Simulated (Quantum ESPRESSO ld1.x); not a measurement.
The numbers below are computed, except where a source is named.
Task: Cm59+, configuration [Kr] 4d1. Code: ld1.x of Quantum ESPRESSO 7.5. Model: Dirac Kohn-Sham, exchange-only B88, spin-unpolarised, spherical densities, point nucleus; open shells are shared between the two j in proportion to 2j + 1.

Spin-orbit splittings of the eigenvalues, e(l+1/2) - e(l-1/2), with zeta = 2 splitting/(2l+1) and mean radii in bohr:

| shell | occ. | splitting (eV) | zeta (eV) | <r> j=l-1/2 | <r> j=l+1/2 |
|---|---|---|---|---|---|
| 2p | 6 | 4753 | 3169 | 0.04249 | 0.05325 |
| 3p | 6 | 1144 | 762.8 | 0.1274 | 0.1457 |
| 3d | 10 | 228.9 | 91.58 | 0.1250 | 0.1303 |
| 4p | 6 | 386.3 | 257.5 | 0.2679 | 0.2945 |
| 4d | 1 | 78.10 | 31.24 | 0.2806 | 0.2877 |
| 4f | 0 | 25.27 | 7.219 | 0.2582 | 0.2614 |
| 5p | 0 | ? | ? | 0.4623 | 0.4969 |
| 5d | 0 | 36.10 | 14.44 | 0.4897 | 0.4986 |

Estimate the 5p splitting.

Result: 173.2 eV (zeta = 115.5 eV).

Cost: the calculation behind this took 0.77 s of wall time on one thread (processor not recorded).
